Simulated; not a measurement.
`C[CH2][Al]([OH])[F]`, relaxed with RKS PBE-D4/def2-SVP in the Gaussian-basis code of the program from a rough embedded geometry. The force threshold is 0.03 eV/Å; the program also tests the step.

Charge 0, multiplicity 1.

Start:

```xyz
11

C     0.373    0.716    1.160
C    -0.603    0.762   -0.006
Al   -0.154   -0.687   -1.266
O     1.215   -1.910   -0.922
F    -1.144   -0.958   -2.750
H     1.375    0.933    0.841
H     0.061    1.578    1.863
H     0.255   -0.218    1.750
H    -0.567    1.729   -0.586
H    -1.655    0.617    0.330
H     0.844   -2.563   -0.415
```

**Question.** How much energy does the relaxation release, and in how many steps? (Estimate.)

**Answer.** Computed: 20.61 kcal/mol, in 11 steps, 1 of them rejected.

**Question.** Which bonds change most? (Best estimate.)

**Answer.** The calculation gave: Al3–O4 from 1.867 to 1.714 Å; Al3–F5 from 1.804 to 1.684 Å; O4–H11 from 0.907 to 0.970 Å; C1–H7 from 1.155 to 1.111 Å.

**Question.** Give the relaxed structure. (Estimate.)

**Answer.** The calculation gave: 
```xyz
11

C     0.322    0.869    1.240
C    -0.575    0.733   -0.001
Al   -0.232   -0.813   -1.143
O     0.895   -2.010   -0.657
F    -1.035   -1.008   -2.610
H     1.392    0.971    0.966
H     0.053    1.757    1.849
H     0.250   -0.018    1.901
H    -0.509    1.639   -0.645
H    -1.649    0.680    0.290
H     1.088   -2.798   -1.189
```
